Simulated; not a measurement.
Reactions of C6H5Cl3Ti (`[Cl][Ti]([Cl])([Cl])[c]1ccccc1`).

Isolated molecules relaxed with PBE0-D4/def2-TZVP; ΔE leaves out vibrations. CCSD(T)/CBS adds triple-zeta CCSD(T) − MP2 to the extrapolated MP2 energy (def2 sets, frozen cores). This one scheme is used for every species. Functionals use def2-TZVPP. def2 core potentials past Kr. For I, Li, Se, Ti, Zr outer-core shells are correlated without core-valence functions, which leaves a few kJ/mol of doubt a bond. Scalar relativity is left out up to krypton. Each species was taken in one conformer, which may not be the lowest.

```csv
reaction,CCSD(T)/CBS(def2) (eV)
`[Cl][Ti]([Cl])([Cl])[c]1ccccc1` + orthosilicic acid → `O[Si](O)(O)[O][Ti]([Cl])([Cl])[Cl]` + benzene,?
`[Cl][Ti]([Cl])([Cl])[c]1ccccc1` + `[Li][I]` → `[Cl][Ti]([Cl])([Cl])[I]` + `[Li][c]1ccccc1`,?
`[Cl][Ti]([Cl])([Cl])[c]1ccccc1` + `CC1=CC(C(F)(F)F)=[O+][Ti-]([F])([F])([F])[O]1` → `CC1=CC(C(F)(F)F)=[O+][Ti-]([Cl])([Cl])([Cl])[O]1` + `[F][Ti]([F])([F])[c]1ccccc1`,0.20
`[Cl][Ti]([Cl])([Cl])[c]1ccccc1` + HI → `[Cl][Ti]([Cl])([Cl])[I]` + benzene,-1.61
`[Cl][Ti]([Cl])([Cl])[c]1ccccc1` + `N#CN` → `[NH2][Ti]([Cl])([Cl])[Cl]` + `N#Cc1ccccc1`,-1.41
`[Cl][Ti]([Cl])([Cl])[c]1ccccc1` + fluoromethane → `[CH3][Ti]([Cl])([Cl])[Cl]` + `Fc1ccccc1`,?
`[Cl][Ti]([Cl])([Cl])[c]1ccccc1` + H₂S → `[SH][Ti]([Cl])([Cl])[Cl]` + benzene,-1.08
`[Cl][Ti]([Cl])([Cl])[c]1ccccc1` + `OCC(F)(F)F` → `FC(F)(F)C[O][Ti]([Cl])([Cl])[Cl]` + benzene,-1.54
`[Cl][Ti]([Cl])([Cl])[c]1ccccc1` + `C[SeH]` → `[Cl][Ti]([Cl])([Cl])[SeH]` + toluene,-1.35
`[Cl][Ti]([Cl])([Cl])[c]1ccccc1` + `CC(C)[NH][Zr]([OH])([OH])[OH]` → `CC(C)[NH][Ti]([Cl])([Cl])[Cl]` + `[OH][Zr]([OH])([OH])[c]1ccccc1`,-0.19
```

Fill in the missing values. (Best estimate.)

Computed: `[Cl][Ti]([Cl])([Cl])[c]1ccccc1` + orthosilicic acid → `O[Si](O)(O)[O][Ti]([Cl])([Cl])[Cl]` + benzene: -1.68 eV; `[Cl][Ti]([Cl])([Cl])[c]1ccccc1` + `[Li][I]` → `[Cl][Ti]([Cl])([Cl])[I]` + `[Li][c]1ccccc1`: +1.33 eV; `[Cl][Ti]([Cl])([Cl])[c]1ccccc1` + fluoromethane → `[CH3][Ti]([Cl])([Cl])[Cl]` + `Fc1ccccc1`: -0.18 eV.

Largest T1 diagnostic: 0.026, for `[SH][Ti]([Cl])([Cl])[Cl]`, so its coupled-cluster energy is less sure.

Wall times of runs on species here (2 to 19 atoms): PBE0-D4/def2-TZVPP single point (27 runs), 0.25 to 12 s each on 2 to 11 threads, plus one NVIDIA H100 GPU for 11 of the runs; PBE0-D4/def2-TZVP vibrational analysis (22 runs), 2.9 s to 4.7 min each on 2 to 5 threads, plus one NVIDIA H100 GPU for 7 of the runs. They ran on various AMD EPYC, Arm Neoverse and Intel Xeon processors (where recorded). Some hosts and some GPUs were shared, so the times are rough. The program was a development build.
